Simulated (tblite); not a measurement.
A geometry optimisation, step by step.

Compound: C5H11B2NSi.
Numbering: `[CH:1]#[C:2][SiH2:3][C@@H:4]1[BH:5][CH2:6][CH2:7][NH:8][BH:9]1` (hydrogens: H10 on C1; H11, H12 on Si3; H13 on C4; H14 on B5; H15, H16 on C6; H17, H18 on C7; H19 on N8; H20 on B9)

Computed with GFN2-xTB (tblite), gas phase: L-BFGS steps from a force-field or distance-geometry start until the largest atomic force falls under 0.01 eV/Å. 8 of its 217 geometries are shown.

Step 0: E = -634.0820 eV, largest atomic force 3.635 eV/Å
```
atom  x, y, z in Å  |  force x, y, z in eV/Å
C1      3.966    1.138   -0.170   -0.983  -1.101   0.066
C2      3.174    0.208   -0.131    2.038   2.311   0.045
Si3     2.010   -1.181   -0.049    0.459  -1.417  -0.393
C4      0.379   -0.559   -0.658   -0.877   1.688  -0.293
B5      0.014    0.916   -0.210   -1.287  -1.053   1.403
C6     -1.443    1.309   -0.757    2.499   1.362  -2.261
C7     -2.495    0.418   -0.222   -1.991   0.145   1.059
N8     -2.054   -0.793    0.408    1.240  -1.633   0.162
B9     -0.853   -1.446   -0.190   -1.242   0.702  -0.715
H10     4.645    1.960   -0.204   -0.332  -0.414  -0.008
H11     2.488   -2.159   -1.062    0.051  -0.006   0.183
H12     1.991   -1.817    1.259    0.006  -0.004   0.319
H13     0.392   -0.544   -1.754    0.040  -0.490   0.043
H14     0.225    1.244    0.910    0.530   0.330  -0.386
H15    -1.641    2.388   -0.681   -0.365  -0.356   0.191
H16    -1.367    1.096   -1.849   -0.260   0.354   0.300
H17    -3.202    0.157   -1.051    0.346  -0.082   0.480
H18    -3.105    0.967    0.525    0.123  -0.115  -0.222
H19    -2.143   -0.826    1.425   -0.115   0.036  -0.708
H20    -0.986   -2.466   -0.771    0.119  -0.257   0.735
```

Step 31: E = -635.8115 eV, largest atomic force 0.174 eV/Å
```
atom  x, y, z in Å  |  force x, y, z in eV/Å
C1      4.027    1.143   -0.166    0.001  -0.031  -0.007
C2      3.300    0.185   -0.172    0.004   0.029   0.000
Si3     2.074   -1.205   -0.141    0.080  -0.018   0.038
C4      0.398   -0.517   -0.698   -0.034  -0.015   0.043
B5     -0.039    0.888   -0.222   -0.047   0.042   0.016
C6     -1.440    1.388   -0.789   -0.030  -0.021   0.052
C7     -2.534    0.494   -0.163    0.037  -0.004   0.002
N8     -2.069   -0.866    0.064    0.037   0.031  -0.054
B9     -0.803   -1.393   -0.087   -0.097  -0.098  -0.106
H10     4.675    1.974   -0.162    0.010  -0.023  -0.009
H11     2.539   -2.293   -1.026    0.003   0.075   0.015
H12     1.992   -1.698    1.246    0.092   0.018  -0.014
H13     0.285   -0.652   -1.778    0.001   0.031   0.024
H14     0.485    1.444    0.667    0.005   0.030  -0.010
H15    -1.683    2.425   -0.548    0.007  -0.037  -0.063
H16    -1.490    1.286   -1.878   -0.030  -0.014   0.098
H17    -3.424    0.475   -0.810    0.059  -0.058   0.026
H18    -2.854    0.912    0.803    0.102   0.035  -0.056
H19    -2.802   -1.457    0.424   -0.135   0.004   0.002
H20    -0.642   -2.523    0.202   -0.062   0.025   0.002
```

Step 62: E = -635.8518 eV, largest atomic force 0.036 eV/Å
```
atom  x, y, z in Å  |  force x, y, z in eV/Å
C1      4.075    1.140   -0.206    0.008   0.014  -0.002
C2      3.297    0.226   -0.133   -0.016  -0.021  -0.024
Si3     2.082   -1.175   -0.063   -0.031  -0.003   0.014
C4      0.380   -0.519   -0.601    0.027   0.016  -0.011
B5     -0.057    0.908   -0.175    0.010  -0.015  -0.004
C6     -1.445    1.359   -0.800   -0.005  -0.002  -0.006
C7     -2.526    0.502   -0.120   -0.016  -0.003   0.006
N8     -2.122   -0.887    0.000    0.009  -0.014  -0.007
B9     -0.861   -1.433   -0.138    0.015   0.008  -0.009
H10     4.755    1.941   -0.265    0.004  -0.003   0.011
H11     2.568   -2.210   -0.996   -0.014   0.005   0.003
H12     2.096   -1.709    1.308   -0.007   0.034   0.007
H13     0.325   -0.613   -1.692    0.007  -0.012   0.005
H14     0.464    1.520    0.678   -0.017   0.012   0.003
H15    -1.714    2.407   -0.663    0.022   0.014   0.017
H16    -1.487    1.153   -1.872   -0.003   0.008  -0.010
H17    -3.464    0.555   -0.688   -0.006  -0.007  -0.012
H18    -2.732    0.904    0.883    0.030   0.000   0.018
H19    -2.901   -1.476    0.260    0.004  -0.012   0.008
H20    -0.738   -2.585    0.051   -0.020  -0.019  -0.007
```

Step 93: E = -635.8635 eV, largest atomic force 0.038 eV/Å
```
atom  x, y, z in Å  |  force x, y, z in eV/Å
C1      4.109    1.107   -0.258   -0.015  -0.020  -0.002
C2      3.313    0.210   -0.173    0.002   0.017   0.007
Si3     2.052   -1.141    0.016    0.028   0.026   0.001
C4      0.390   -0.497   -0.642    0.000   0.017   0.006
B5     -0.075    0.915   -0.197    0.002   0.036  -0.008
C6     -1.474    1.359   -0.798    0.000   0.000   0.001
C7     -2.504    0.492   -0.054    0.011  -0.013   0.001
N8     -2.113   -0.907   -0.060   -0.012  -0.014   0.004
B9     -0.858   -1.442   -0.277    0.003  -0.008   0.010
H10     4.809    1.890   -0.335   -0.014  -0.028  -0.011
H11     2.529   -2.303   -0.754   -0.007   0.005  -0.004
H12     2.001   -1.476    1.449   -0.011  -0.004   0.010
H13     0.418   -0.563   -1.736    0.006  -0.013  -0.001
H14     0.415    1.517    0.682    0.021   0.008   0.009
H15    -1.740    2.406   -0.655   -0.007  -0.011  -0.002
H16    -1.562    1.135   -1.863   -0.009   0.024   0.002
H17    -3.494    0.592   -0.519    0.021  -0.006   0.000
H18    -2.589    0.843    0.985   -0.009  -0.011  -0.011
H19    -2.887   -1.514    0.169   -0.004   0.003  -0.005
H20    -0.745   -2.610   -0.211   -0.006  -0.007  -0.006
```

Step 123: E = -635.8700 eV, largest atomic force 0.019 eV/Å
```
atom  x, y, z in Å  |  force x, y, z in eV/Å
C1      4.157    1.016   -0.366    0.002  -0.009  -0.002
C2      3.319    0.181   -0.152    0.004  -0.005  -0.002
Si3     2.002   -1.085    0.166   -0.001  -0.016   0.003
C4      0.391   -0.455   -0.630    0.003  -0.005   0.003
B5     -0.069    0.978   -0.222    0.011   0.004  -0.003
C6     -1.522    1.377   -0.717   -0.014  -0.005   0.003
C7     -2.509    0.428   -0.016   -0.007  -0.007   0.005
N8     -2.107   -0.961   -0.156    0.002   0.012  -0.002
B9     -0.843   -1.452   -0.416    0.004   0.003  -0.002
H10     4.894    1.744   -0.552    0.007   0.008   0.001
H11     2.460   -2.348   -0.441   -0.009   0.007  -0.002
H12     1.873   -1.253    1.623   -0.001   0.011  -0.006
H13     0.551   -0.488   -1.714   -0.012   0.006   0.009
H14     0.526    1.667    0.518   -0.002   0.003   0.006
H15    -1.821    2.402   -0.494   -0.005   0.001   0.001
H16    -1.638    1.231   -1.793    0.013  -0.006  -0.007
H17    -3.513    0.556   -0.441    0.008  -0.012   0.012
H18    -2.566    0.687    1.052   -0.002   0.001  -0.014
H19    -2.876   -1.595    0.004   -0.003   0.003  -0.002
H20    -0.716   -2.619   -0.487    0.003   0.005  -0.001
```

Step 154: E = -635.9508 eV, largest atomic force 0.274 eV/Å
```
atom  x, y, z in Å  |  force x, y, z in eV/Å
C1      4.227    0.498   -0.648    0.237   0.073  -0.111
C2      3.298   -0.022   -0.093   -0.164  -0.055   0.212
Si3     1.737   -0.729    0.614    0.045  -0.041  -0.001
C4      0.443   -0.282   -0.724    0.015   0.008  -0.209
B5     -0.082    1.151   -0.435   -0.001  -0.084  -0.024
C6     -1.632    1.363   -0.300   -0.107  -0.062   0.020
C7     -2.470    0.142    0.089    0.021   0.051   0.016
N8     -1.986   -1.085   -0.514    0.167  -0.027   0.064
B9     -0.686   -1.377   -0.881   -0.017   0.030  -0.033
H10     5.060    0.926   -1.128    0.023   0.015   0.013
H11     1.913   -2.177    0.760    0.012  -0.086  -0.004
H12     1.461   -0.155    1.941    0.000   0.026  -0.001
H13     1.070   -0.263   -1.629   -0.070  -0.037   0.135
H14     0.623    2.084   -0.415    0.089   0.107  -0.051
H15    -1.933    2.193    0.337    0.007   0.109   0.059
H16    -1.908    1.653   -1.319   -0.100   0.058  -0.095
H17    -3.510    0.307   -0.214   -0.053  -0.058   0.000
H18    -2.466    0.035    1.183    0.035   0.013   0.072
H19    -2.692   -1.802   -0.537   -0.134  -0.066  -0.052
H20    -0.470   -2.450   -1.318   -0.002   0.027  -0.009
```

Step 185: E = -636.1010 eV, largest atomic force 0.140 eV/Å
```
atom  x, y, z in Å  |  force x, y, z in eV/Å
C1      4.252    0.033   -0.314    0.125   0.062  -0.004
C2      3.142   -0.131    0.114   -0.037  -0.011   0.079
Si3     1.376   -0.331    0.635    0.074   0.000  -0.067
C4      0.456   -0.123   -1.034   -0.028   0.012  -0.090
B5     -0.304    1.223   -1.002    0.077   0.020  -0.060
C6     -1.650    1.281   -0.181    0.018  -0.092   0.015
C7     -2.067   -0.086    0.382   -0.023   0.032   0.006
N8     -1.807   -1.148   -0.575    0.000  -0.052   0.121
B9     -0.608   -1.271   -1.251   -0.014  -0.036  -0.003
H10     5.229    0.196   -0.668    0.020  -0.043  -0.002
H11     1.198   -1.649    1.257   -0.020  -0.067   0.013
H12     1.108    0.701    1.652   -0.038   0.016   0.008
H13     1.239   -0.156   -1.793    0.035   0.009  -0.042
H14     0.053    2.174   -1.588    0.029   0.051  -0.016
H15    -1.540    1.991    0.641   -0.100   0.024   0.072
H16    -2.455    1.671   -0.805   -0.045   0.035  -0.055
H17    -3.131   -0.098    0.635   -0.017   0.053   0.077
H18    -1.497   -0.274    1.306   -0.041  -0.034  -0.066
H19    -2.558   -1.813   -0.662    0.014  -0.029  -0.004
H20    -0.440   -2.179   -1.980   -0.028   0.051   0.018
```

Step 216: E = -636.1383 eV, largest atomic force 0.008 eV/Å
```
atom  x, y, z in Å  |  force x, y, z in eV/Å
C1      4.338    0.179   -0.209   -0.002   0.000  -0.001
C2      3.194   -0.053    0.080    0.005   0.003  -0.001
Si3     1.429   -0.432    0.501   -0.006   0.000  -0.006
C4      0.408   -0.163   -1.104    0.000   0.000   0.003
B5     -0.278    1.223   -0.999   -0.002   0.001  -0.002
C6     -1.666    1.297   -0.241    0.007   0.000   0.002
C7     -2.071   -0.019    0.436   -0.002   0.002   0.000
N8     -1.839   -1.149   -0.447    0.000  -0.007   0.000
B9     -0.691   -1.297   -1.204    0.006  -0.003   0.003
H10     5.339    0.384   -0.460   -0.002   0.004   0.001
H11     1.371   -1.829    0.964   -0.001  -0.002   0.003
H12     1.064    0.451    1.624   -0.001  -0.003   0.000
H13     1.139   -0.220   -1.915    0.004   0.000   0.003
H14     0.152    2.192   -1.505   -0.002  -0.005  -0.004
H15    -1.693    2.097    0.502    0.001  -0.001   0.005
H16    -2.431    1.558   -0.980    0.004   0.001  -0.004
H17    -3.127    0.004    0.725   -0.003   0.003   0.000
H18    -1.479   -0.145    1.354    0.001  -0.002   0.000
H19    -2.582   -1.829   -0.453   -0.002   0.003   0.003
H20    -0.581   -2.238   -1.899   -0.004   0.005  -0.004
```

Q: Summarise the path.

A: The energy falls by 2.0564 eV from step 0 to step 216; nine tenths of that is first reached at step 151. It rises by more than 0.2 meV at steps 135, 138, 148, 172 and 179. The largest force goes from 3.635 to 0.008 eV/Å. Among the bonds N8–B9 changes most, from 1.493 to 1.382 Å; the atoms move by 1.517 Å rms after alignment.

What follows is the cost of the whole relaxation. On Arm Neoverse V1, one thread, shared host with 32 logical CPUs at a one-minute load of 32, this took 2.0 s of wall time.
